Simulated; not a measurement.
Reactions of `[CH3][SnH2][SiH2]F`.

Calculated with an electronic-structure code (gas phase, PBE0-D4/def2-TZVP geometries, no zero-point term in ΔE). CCSD(T)/CBS is the MP2 limit (def2-TZVPP, def2-QZVPP) plus CCSD(T) − MP2 in def2-TZVPP, frozen cores. This one scheme is used for every species. Functionals use def2-TZVPP. B3LYP here is the variant with VWN-RPA as its local correlation; programs differ in this. def2 core potentials past Kr. For Ge, In, Sn outer-core shells are correlated without core-valence functions, which leaves a few kJ/mol of doubt a bond. Scalar relativity is left out up to krypton. One conformer a species, not always the lowest.

```json
{"reaction": "`[CH3][SnH2][SiH2]F` + `CC(=O)O` → `CC(=O)O[SiH2]F` + `[CH3][SnH3]`", "MP2/CBS(def2) (kcal/mol)": "-19.7", "CCSD/CBS(def2) (kcal/mol)": "-19.6", "B2PLYP (kcal/mol)": "-20.0", "B3LYP-D4 (kcal/mol)": "-18.7", "CCSD(T)/CBS(def2) (kcal/mol)": "-19.4"}
{"reaction": "`[CH3][SnH2][SiH2]F` + `C=C(F)S` → `[CH3][SnH2][SiH2]S` + `C=C(F)F`", "MP2/CBS(def2) (kcal/mol)": "18.9", "CCSD/CBS(def2) (kcal/mol)": "17.9", "B2PLYP (kcal/mol)": "17.9", "B3LYP-D4 (kcal/mol)": "16.8", "CCSD(T)/CBS(def2) (kcal/mol)": "17.7"}
{"reaction": "`[CH3][SnH2][SiH2]F` + `C[O][SnH2][NH2]` → `C[NH][SnH2][O]C` + `F[SiH2][SnH3]`", "MP2/CBS(def2) (kcal/mol)": "18.9", "CCSD/CBS(def2) (kcal/mol)": "17.1", "B2PLYP (kcal/mol)": "16.3", "B3LYP-D4 (kcal/mol)": "15.2", "CCSD(T)/CBS(def2) (kcal/mol)": "17.4"}
{"reaction": "`[CH3][SnH2][SiH2]F` + `C[SiH2][GeH2][OH]` → `[CH3][SnH2][SiH2]O` + `C[SiH2][GeH2][F]`", "MP2/CBS(def2) (kcal/mol)": "1.9", "CCSD/CBS(def2) (kcal/mol)": "1.8", "B2PLYP (kcal/mol)": "1.3", "B3LYP-D4 (kcal/mol)": "0.9", "CCSD(T)/CBS(def2) (kcal/mol)": "1.9"}
{"reaction": "`[CH3][SnH2][SiH2]F` + `C=C` → `C=[CH][SnH2][CH3]` + `F[SiH3]`", "MP2/CBS(def2) (kcal/mol)": "6.3", "CCSD/CBS(def2) (kcal/mol)": "7.8", "B2PLYP (kcal/mol)": "8.1", "B3LYP-D4 (kcal/mol)": "9.3", "CCSD(T)/CBS(def2) (kcal/mol)": "7.5"}
{"reaction": "`[CH3][SnH2][SiH2]F` + `O=CB(O)O` → `OB(O)[SiH2]F` + `[CH3][SnH2][CH]=O`", "MP2/CBS(def2) (kcal/mol)": "19.5", "CCSD/CBS(def2) (kcal/mol)": "19.3", "B2PLYP (kcal/mol)": "18.2", "B3LYP-D4 (kcal/mol)": "17.8", "CCSD(T)/CBS(def2) (kcal/mol)": "18.8"}
{"reaction": "`[CH3][SnH2][SiH2]F` + `C[SiH2]O` → `C[SiH2]O[SiH2]F` + `[CH3][SnH3]`", "MP2/CBS(def2) (kcal/mol)": "-28.2", "CCSD/CBS(def2) (kcal/mol)": "-28.6", "B2PLYP (kcal/mol)": "-29.1", "B3LYP-D4 (kcal/mol)": "-28.4", "CCSD(T)/CBS(def2) (kcal/mol)": "-27.9"}
{"reaction": "`[CH3][SnH2][SiH2]F` + H–F → `F[SiH2]F` + `[CH3][SnH3]`", "MP2/CBS(def2) (kcal/mol)": "-31.6", "CCSD/CBS(def2) (kcal/mol)": "-32.4", "B2PLYP (kcal/mol)": "-34.5", "B3LYP-D4 (kcal/mol)": "-32.3", "CCSD(T)/CBS(def2) (kcal/mol)": "-31.5"}
{"reaction": "`[CH3][SnH2][SiH2]F` + `[Cl][InH2]` → `[CH3][SnH2][SiH2][InH][Cl]` + H–F", "MP2/CBS(def2) (kcal/mol)": "12.1", "CCSD/CBS(def2) (kcal/mol)": "14.8", "B2PLYP (kcal/mol)": "17.6", "B3LYP-D4 (kcal/mol)": "15.7", "CCSD(T)/CBS(def2) (kcal/mol)": "13.3"}
{"reaction": "`[CH3][SnH2][SiH2]F` + `CN[SiH2]O` → `CN([SiH2]O)[SiH2]F` + `[CH3][SnH3]`", "MP2/CBS(def2) (kcal/mol)": "-15.9", "CCSD/CBS(def2) (kcal/mol)": "-15.1", "B2PLYP (kcal/mol)": "-15.1", "B3LYP-D4 (kcal/mol)": "-14.9", "CCSD(T)/CBS(def2) (kcal/mol)": "-15.2"}
```

Largest T1 diagnostic: 0.015, for `O=CB(O)O`.

Wall times of runs on species here (2 to 14 atoms): PBE0-D4/def2-TZVPP single point (27 runs), 0.15 to 11 s each on 2 to 4 threads, plus one NVIDIA H100 GPU for 3 of the runs; B3LYP-D4/def2-TZVPP single point (27 runs), 0.25 to 14 s each on 2 to 4 threads, plus one NVIDIA H100 GPU for 3 of the runs; CCSD(T)/def2-QZVPP single point (6 runs), 0.75 to 13 s each on 2 to 4 threads, plus one NVIDIA H100 GPU for 2 of the runs; PBE0-D4/def2-TZVP relaxation (27 runs), 0.76 s to 4 min each on 2 to 4 threads, plus one NVIDIA H100 GPU for 3 of the runs; CCSD(T)/def2-TZVPP single point (27 runs), 0.25 s to 7.8 min each on 2 to 4 threads, plus one NVIDIA H100 GPU for 3 of the runs; PBE0-D4/def2-TZVP vibrational analysis (22 runs), 1.2 s to 5.6 min each on 2 to 4 threads, plus one NVIDIA H100 GPU for 2 of the runs. They ran on various AMD EPYC, Arm Neoverse and Intel Xeon processors (where recorded). Some hosts and some GPUs were shared, and the program was a development build.
